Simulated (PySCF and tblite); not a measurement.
Values are calculated unless marked as measured or tabulated.
# C₄H₃F₃O₂, numbered as in [CH3:1][O:2][C:3](=[O:4])[C:5]([F:6])=[C:7]([F:8])[F:9]: conformational analysis

Free energies: PBE0-D3(BJ)/pcSseg-1 (IEF-PCM, acetone) on GFN2-xTB structures plus GFN2-xTB thermal terms, symmetry and mirror images included. Conformers within 2.5 kcal/mol (GFN2-xTB free energy) were kept, 4 at most. GIAO shieldings: PBE0/pcSseg-1 (IEF-PCM, acetone). Shifts are against TMS (¹H), TMS (¹³C), CFCl3 (¹⁹F) at the same level. Codes: tblite and PySCF.

Torsions listed: C1–O2–C3–O4, O2–C3–C5–F6.

```tsv
conformer	shape	symmetry	E(GFN2) kcal/mol	E(DFT) kcal/mol	G(298.15 K) kcal/mol	weight %	dipole D
1	0°, 0°	Cs	0.00	0.00	0.00	58.1	2.04
2	0°, 180°	Cs	0.75	0.23	0.19	41.9	3.45
```

Weights (%) against temperature:

```csv
T (K),1,2,S(mix) cal/mol/K
150,64.9,35.1,1.29
220,60.6,39.4,1.33
273.15,58.7,41.3,1.35
298.15,58.1,41.9,1.35
350,57.0,43.0,1.36
```

Averaged shifts at 298.15 K. ¹H: 4.25 (H1, 3H) ppm. ¹³C: 174.7 (C7), 168.9 (C3), 133.2 (C5), 55.9 (C1) ppm. ¹⁹F: -79.9 (F9), -91.0 (F8), -204.9 (F6) ppm.

Coordinates of conformer 1 (Å):

```xyz
12

C     0.917    2.076    0.468
O    -0.073    1.184   -0.027
C     0.197   -0.109    0.093
O     1.192   -0.574    0.578
C    -0.919   -0.930   -0.464
F    -1.966   -0.264   -0.974
C    -0.933   -2.267   -0.481
F     0.027   -3.027   -0.015
F    -1.914   -2.999   -0.969
H     0.535    3.078    0.289
H     1.861    1.923   -0.059
H     1.078    1.908    1.535
```

The minima are those of GFN2-xTB; planar forms about aryl–S or allylic bonds may be saddles in DFT. Unscaled ¹⁹F shifts at such levels can be off by tens of ppm; differences between conformers or isomers are more reliable. Shifts are unscaled: against experiment ¹³C can be off by 15 ppm or more and ¹H by 0.8 ppm.


Conformer gaps in pcSseg-1 on xTB geometries can be 2 kcal/mol off for S=O, P=O and other polar bonds.

The calculation behind this (12 atoms in its input) took 29 s of wall time on one thread of Arm Neoverse V2. The host was shared, so the time is rough.
